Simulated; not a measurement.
Stretching the N5–H6 bond in AlH6N (SMILES N.[AlH3]) (multiplicity 1 held, fragments rigid). Energies count from the point at 1.016 Å.
Geometry at that point (charge 0, multiplicity 1):
```xyz
8

Al    -0.646    -0.109     0.477
H      0.067    -0.815     1.718
H     -1.093     1.414     0.653
H     -1.525    -1.027    -0.489
N      1.008     0.169    -0.743
H      0.747     0.623    -1.614
H      1.445    -0.719    -0.973
H      1.705     0.750    -0.286
```

R- and RO- levels are restricted; in cc, def2 and unpolarised 6-31G sets they are followed outwards from rest. Unrestricted levels (U-) break spin symmetry where that is lower. Curves can end on different states.

Run with an electronic-structure code (Gaussian orbitals).

**Question.** One of these levels gives 210.24 kcal/mol for the energy at R = 3.251 Å. Which?
A) R-HF/cc-pV(T+d)Z
B) R-B3LYP/cc-pV(T+d)Z
C) R-PBE/cc-pV(T+d)Z
D) U-PBE/cc-pV(T+d)Z

**Answer.** A, R-HF/cc-pV(T+d)Z. The others give 139.71 (R-PBE/cc-pV(T+d)Z), 114.33 (U-PBE/cc-pV(T+d)Z), 155.33 (R-B3LYP/cc-pV(T+d)Z)

Doubts at one or more of the structures used: a restricted determinant that unrestricted orbitals would lower (R-HF/cc-pV(T+d)Z, R-PBE/cc-pV(T+d)Z, R-B3LYP/cc-pV(T+d)Z); a spin-contaminated determinant (U-PBE/cc-pV(T+d)Z).

The program is an electronic-structure code.
